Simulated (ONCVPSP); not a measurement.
Before and after: ONCV potential for thorium (Th)

Th (Z = 90), optimised norm-conserving Vanderbilt (ONCV), made with ONCVPSP 4.0.1 (PBE, scalar-relativistic). Core [Xe] 4f14 5d10, reference 6s2 6p6 6d2 7s1 (charge +1). Waves: 6s+7s: rc 2.70 bohr, ncon 4, nbas 7, qcut 4.4 1/bohr, 2 projectors; 6p: rc 2.10 bohr, ncon 3, nbas 8, qcut 4.4 1/bohr, 2 projectors, debl 1.8 Ha; 6d: rc 2.60 bohr, ncon 4, nbas 9, qcut 3.3 1/bohr, 2 projectors, debl 3.7 Ha; f scattering state at 0.2 Ha: rc 2.90 bohr, ncon 4, nbas 8, qcut 4.3 1/bohr, 3 projectors, debl 2.5 Ha. Local part: polynomial inside 2.05 bohr (lpopt 5, dvloc0 -1 Ha). Core correction: Teter function, fcfact 4.75, rcfact 1.4.

In the f channel the program set the typed energies aside and used -0.360, 2.140, 4.640 Ha.

All-electron outer shells of the reference configuration (PBE, scalar-relativistic, ld1.x):

```csv
shell,level (eV),outermost node (bohr),outermost maximum (bohr)
6s,-51.90,0.81,1.42
6p,-29.33,0.93,1.67
7s,-9.46,1.81,3.40
6d,-8.65,1.12,2.37
```

Change: p: ncon 5, nbas 10.

Cutoffs: the cutoffs (Ha) at which the residual kinetic energy of the hardest occupied pseudo-wave falls to 1 and 0.1 mHa per electron; they do not see the model core or the augmentation charge, which bear on the density cutoff. Errors are all-electron minus pseudo energies relative to the spin-unpolarised reference configuration.

Problem. What does the change do?

Solution. The potential gets harder (8.8 Ha and 36 Ha → 16 Ha and 68 Ha); the errors of the 4 common tests hardly move; neither file shows a bound ghost.

| quantity | base | changed |
| --- | --- | --- |
| cutoff, loose | 8.8 Ha | 16 Ha |
| cutoff, tight | 36 Ha | 68 Ha |
| loose cutoff by channel | s 7.0 Ha, p 8.8 Ha, d 4.3 Ha | s 7.0 Ha, p 16 Ha, d 4.3 Ha |
| bound ghosts | none | none |
| GHOST(+) flags under 300 eV | p at 114.6 eV | none |
| error for 6s2 6p6 6d2 7s2, meV [ΔE -6.89 eV] | -0.4 | -0.5 |
| error for 6s2 6p6 6d2 7s0, meV [ΔE 12.18 eV] | -9.2 | -9.5 |
| error for 6s2 6p6 6d1 7s0, meV [ΔE 31.00 eV] | -10.0 | -11 |
| error for 6s2 6p6 6d3 7s0, meV [ΔE 0.91 eV] | -16 | -16 |
| s: phases at 2.73 bohr within 0.05 rad from the reference energy up to (Ha; the scan ends near 5) | 1.2 | 1.2 |
| p: phases at 2.13 bohr within 0.05 rad from the reference energy up to (Ha; the scan ends near 5) | 2.4 | 2.5 |
| d: phases at 2.64 bohr within 0.05 rad from the reference energy up to (Ha; the scan ends near 5) | 2.1 | 2.1 |
| f: phases at 2.94 bohr within 0.05 rad from the reference energy up to (Ha; the scan ends near 5) | 0.2 | 0.2 |
| rms error of d²Exc/dni dnj with the model core, mHa | 1.32 | 1.34 |

Base: The cutoffs count occupied waves only; projector 3 of the f channel, the hardest unoccupied one, needs 45 Ha at the loose tolerance. Changed file: The cutoffs count occupied waves only; projector 3 of the f channel, the hardest unoccupied one, needs 45 Ha at the loose tolerance.

Timing: of two timed runs behind this, the shorter took 5 s of wall time and the longer 5.1 s, on one thread (processor not recorded).
